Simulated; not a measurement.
Consider the substitution at a C–N bond: `BNC=C` + `CCN` → `C=CNCC` + `BN`.

Isolated molecules relaxed with PBE0-D4/def2-TZVP; ΔE leaves out vibrations. CCSD(T)/CBS is the MP2 limit (def2-TZVPP, def2-QZVPP) plus CCSD(T) − MP2 in def2-TZVPP, frozen cores. This one scheme is used for every species. One conformer a species, not always the lowest.

```
 species  CCSD(T)/CBS(def2) energy (Eh)
 `BNC=C`                     -159.21916
   `CCN`                     -135.01652
`C=CNCC`                     -212.30268
    `BN`                      -81.93499
```

**Question.** Work out ΔE.

**Answer.** ΔE = (-212.30268) + (-81.93499) − (-159.21916) − (-135.01652) = -0.00199 Eh = -0.05 eV.

Largest T1 diagnostic among the species: 0.013.

Wall times of runs on species here: PBE0-D4/def2-TZVP vibrational analysis (3 runs), 9 to 56 s each. They ran on 2 to 4 threads of AMD EPYC 7R43 (where recorded). Some shared hosts; development build.
